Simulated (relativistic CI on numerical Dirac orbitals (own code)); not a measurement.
# Level scheme of U I

Computed by Dirac-Coulomb-Breit CI, orbitals from a KLI potential per configuration, a model potential for QED, valence Slater integrals scaled by 0.85, P86 correlation estimate, and configurations built on the next ion tied to the tabulated ionisation energy (semi-empirical) (own radial code, finite nucleus).

Configuration list (outside the closed core [Rn]): 5f³6d7s², 5f³7s²7d, 5f³7s²8s, 5f³7s²8p, 5f³7s²7p, 5f³7s²8d, 5f³7s²9s, 5f³7s²7f, 5f³7s²8f, 5f²6d²7s², 5f²6d³7s, 5f³6d²7s, 5f6d³7s², 5f⁴7s², 5f³7s²6f, 5f²7s²8s², 5f6d7s²8s², 5f³7s8s². Levels of other configurations are missing.

| No. | Configuration | Term | J | E (cm⁻¹) | % | Next component (%) | Landé g |
| --- | --- | --- | --- | --- | --- | --- | --- |
| 1 | 5f³(4I°)6d | ⁵L° | 6 | 0.0 | 52 | 18 5f³6d²7s ⁷M° | 0.711 |
| 2 | 5f³(4I°)6d²(3F)<6M°>7s‡ | ⁷M° | 6 | 1650.0 | 68 | 19 5f³6d7s² ⁵L° | 0.626 |
| 3 | 5f³(4I°)6d | ⁵K° | 5 | 1885.7 | 72 | 18 ³I° | 0.706 |
| 4 | 5f³(4I°)6d²(3F)<6M°>7s‡ | ⁷M° | 7 | 2556.7 | 60 | 18 5f³6d7s² ⁵L° | 0.847 |
| 5 | 5f³(4I°)6d | ⁵L° | 7 | 4116.9 | 58 | 27 5f³6d²7s ⁷M° | 0.891 |
| 6 | 5f³(4I°)6d | ⁵K° | 6 | 4890.1 | 79 | 8 ³I° | 0.915 |
| 7 | 5f³(4I°)6d²(3F)<6M°>7s‡ | ⁷M° | 8 | 4893.5 | 80 | 10 ⁵L° | 0.969 |
| 8 | 5f³(4I°)6d | ⁵H° | 3 | 6630.1 | 60 | 25 ³G° | 0.605 |
| 9 | 5f³(4I°)6d | ³I° | 5 | 7294.0 | 41 | 16 ³H° | 0.894 |
| 10 | 5f³(4I°)6d²(3F)<6M°>7s‡ | ⁷M° | 9 | 7361.4 | 87 | 5 ⁵L° | 1.069 |
| 11 | 5f³(4I°)6d | ⁵L° | 8 | 7375.1 | 77 | 8 5f³6d²7s ⁵L° | 1.038 |
| 12 | 5f³(4I°)6d²(3F)<6L°>7s‡ | ⁷L° | 5 | 7726.6 | 84 | 12 ⁵K° | 0.533 |
| 13 | 5f³(4I°)6d | ⁵I° | 4 | 7736.2 | 32 | 18 ⁵H° | 0.701 |
| 14 | 5f³(4I°)6d | ⁵K° | 7 | 7780.4 | 70 | 7 5f³6d²7s ⁵K° | 1.032 |
| 15 | 5f³(4I°)6d | ³K° | 6 | 8099.6 | 29 | 20 ³I° | 0.943 |
| 16 | 5f³(4I°)6d²(3F)<6K°>7s‡ | ⁷K° | 4 | 8188.5 | 33 | 22 5f³6d7s² ³H° | 0.685 |
| 17 | 5f³(4I°)6d²(3F)<6I°>7s‡ | ⁷I° | 3 | 8282.4 | 72 | 22 ⁵H° | 0.337 |
| 18 | 5f³(4I°)6d²(3F)<6K°>7s‡ | ⁷K° | 4 | 8512.5 | 38 | 33 5f³6d7s² ⁵I° | 0.576 |
| 19 | 5f²(3H)6d²(3F)‡ | ⁵L | 6 | 8737.1 | 70 | 20 ³K | 0.756 |
| 20 | 5f³(4I°)6d²(3F)<6L°>7s‡ | ⁷L° | 6 | 8859.1 | 70 | 11 ⁵K° | 0.804 |
| 21 | 5f⁴7s² | ⁵I | 4 | 8934.6 | 38 | 33 5f²6d²7s² ⁵I | 0.653 |
| 22 | 5f³(4F°)6d | ³P° | 0 | 8973.8 | 55 | 28 ⁵D° |  |
| 23 | 5f³(4I°)6d²(3F)<6K°>7s‡ | ⁷K° | 5 | 9410.8 | 76 | 9 ⁵I° | 0.786 |
| 24 | 5f³(4I°)6d | ⁵G° | 2 | 9438.3 | 70 | 14 ³F° | 0.391 |
| 25 | 5f³(4I°)6d | ⁵G° | 3 | 9504.8 | 34 | 18 ³G° | 0.848 |
| 26 | 5f³(4I°)6d²(3F)<6I°>7s‡ | ⁷I° | 4 | 9521.9 | 68 | 16 ⁵H° | 0.777 |
| 27 | 5f²(3H)6d³(4F)<6L>7s‡ | ⁷L | 5 | 9725.3 | 89 | 9 ⁵K | 0.520 |
| 28 | 5f³6d²7s‡ | ³L° | 7 | 9886.4 | 17 | 16 ⁵M° | 0.920 |
| 29 | 5f²(3F)6d²(3F)‡ | ⁵I | 4 | 9907.6 | 37 | 19 ³H | 0.699 |
| 30 | 5f³(4I°)6d²(3F)<6M°>7s‡ | ⁷M° | 10 | 10030.5 | 92 | 4 ⁵M° | 1.144 |

Energies count from the lowest computed level; ° marks odd parity. Percentages are summed over parent terms; the parents shown are those of the largest component, closed shells are left out there, and <> holds an intermediate term. ‡ marks configurations that were not tied to measured data.

The mean weight of the leading LS term, summed over parents, in these 30 levels is 60 %, and that of the leading jj configuration (from the same eigenvectors) 42 %, so LS coupling describes them better.

Configurations that consist of the next ion and one excited electron were tied to the tabulated ionisation energy; Rydberg ones are usually within 1,000 to 3,000 cm⁻¹ and the lowest ones within about 6,000 (9,000 in d shells), while levels on excited terms of the next ion carry the error of that term, and the other configurations can be misplaced by 10,000 cm⁻¹ or more. Rates follow the energies as ν³ (E1, M1) or ν⁵ (E2), so rates, branching and lifetimes can be off by large factors. The fine structure of a lone outer electron comes out too small, for d and f at times inverted, and misplaced configurations move strength between like terms.

LS names give the leading component of a level, which can be under half, so a name can repeat, a term be missing and a line seem to break the LS rules.

The run behind this took 42 s of wall time on one thread (processor not recorded).
